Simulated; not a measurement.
The numbers below are computed, except where a source is named.
Hs14+, 94 electrons, occupied as [Rn] 5f8. Level of theory: Dirac Kohn-Sham, LB94 model potential, spin-unpolarised, spherical densities, finite nucleus; open shells fill j = l - 1/2 first; Fermi nuclear charge, rms radius 5.97 fm (estimated from 0.836 A^(1/3) + 0.57 fm) (a radial shooting solver on a logarithmic mesh with Libxc functionals).

Normalised radial functions P(r) = r R(r) (large component), r in bohr:

r,6s1/2
0.001452,0.1683
0.001663,0.1770
0.001921,0.1854
0.002218,0.1928
0.002541,0.1983
0.002935,0.2021
0.003389,0.2030
0.003883,0.2006
0.004485,0.1938
0.005179,0.1817
0.005981,0.1633
0.006853,0.1395
0.007914,0.1068
0.00914,0.0662
0.01047,0.0206
0.01209,-0.0341
0.01397,-0.0936
0.016,-0.1509
0.01848,-0.2080
0.02134,-0.2551
0.02465,-0.2844
0.02824,-0.2883
0.03261,-0.2598
0.03766,-0.1932
0.04315,-0.0955
0.04983,0.0368
0.05755,0.1815
0.06593,0.3049
0.07614,0.3893
0.08794,0.3939
0.1016,0.2976
0.1164,0.1168
0.1344,-0.1350
0.1552,-0.3808
0.1778,-0.5287
0.2053,-0.5234
0.2371,-0.3216
0.2717,0.0132
0.3138,0.4121
0.3624,0.7040
0.4185,0.7522
0.4794,0.5244
0.5537,0.0482
0.6395,-0.5218
0.7326,-0.9822
0.8461,-1.2544
0.9771,-1.2616
1.119,-1.0716
1.293,-0.7657
1.493,-0.4618
1.724,-0.2322
1.976,-0.1008
2.282,-0.0335
2.635,-0.0086
3.019,-0.0018
3.486,-0.0003

6s1/2: eigenvalue -361.41 eV, 5 radial nodes at r = 0.0111, 0.0480, 0.125, 0.270, 0.561 bohr, <r> = 0.943 bohr, 90 % of the charge inside 1.31 bohr.

The calculation behind this took 0.14 s of wall time on one thread (processor not recorded).
